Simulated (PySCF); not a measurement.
# Calculated properties of `BrC1=CCCCC1` (1-bromo-1-cyclohexene)

Compound: 1-bromo-1-cyclohexene, C₆H₉Br.
SMILES with atom numbers: `[Br:1][C:2]1=[CH:3][CH2:4][CH2:5][CH2:6][CH2:7]1` (hydrogens: H8 on C3; H9, H10 on C4; H11, H12 on C5; H13, H14 on C6; H15, H16 on C7)

Geometry (PBE0-D3(BJ)/def2-SVP, Å), atoms numbered from 1 in this order:
```
atom  x, y, z in Å
Br1    2.5152    0.7494   -0.1412
C2     0.7408    0.1075    0.0653
C3    -0.2835    0.9650    0.0925
C4    -1.6992    0.5107    0.3004
C5    -1.7787   -0.9212    0.8172
C6    -0.8330   -1.8289    0.0422
C7     0.6172   -1.3787    0.2016
H8    -0.0963    2.0345   -0.0369
H9    -2.2038    1.2021    0.9961
H10   -2.2502    0.6051   -0.6547
H11   -1.5009   -0.9373    1.8856
H12   -2.8139   -1.2912    0.7558
H13   -0.9344   -2.8755    0.3687
H14   -1.1031   -1.8049   -1.0278
H15    1.2621   -1.8684   -0.5456
H16    1.0189   -1.6812    1.1858
```

Structural features include: C=C double bond and C–Br bond.

**PBE0-D3(BJ)/def2-SVP geometry optimisation, gas phase (PySCF)**

```
Point group                  : C1
Rotational constants A, B, C : 4.589, 0.919, 0.791 GHz
```

**B3LYP/def2-SVPD ground state and vertical TDDFT (core frozen in the response) (PySCF)**

```
Dipole moment                                                     : 2.28 D
HOMO energy                                                       : -6.60 eV
LUMO energy                                                       : -0.22 eV
HOMO–LUMO gap                                                     : 6.38 eV
Lowest singlet excitation                                         : 5.29 eV (234 nm, f = 0.000)
Strongest line among the 6 lowest singlet transitions             : S2 at 5.96 eV (208 nm, f = 0.155)
Static isotropic polarisability                                   : 92.7 au
Electronic spatial extent ⟨r²⟩ about the centre of nuclear charge : 1377 bohr²
```

Monoisotopic mass from the formula: 159.9888 u.

S1 lies 1.09 eV below the HOMO–LUMO gap; its leading configuration is HOMO→LUMO+1, weight 0.73. The 6 singlets span 5.29 to 6.78 eV, and their oscillator strengths add up to 0.23. No computed singlet falls in the visible range (750 to 380 nm, 1.65 to 3.26 eV); S1 lies 2.03 eV above its blue end. The polarisability is 13.73 Å³ as a volume (1 au = 0.148185 Å³), or 1.16 au for each of the 80 electrons. The rotational constants make it an asymmetric top with κ = (2B − A − C)/(A − C) = -0.93, nearer the prolate limit (−1).

 Relativistic effects, spin–orbit coupling among them, are left out although an element past zinc is present.

One conformer stands for the species.

Wall-clock times with 16 atoms in the input: TDDFT B3LYP/def2-SVPD, 2 min; PBE0-D3(BJ)/def2-SVP geometry optimisation, 2.6 min. They ran on one thread (processor not recorded). This isn't a like-for-like benchmark.
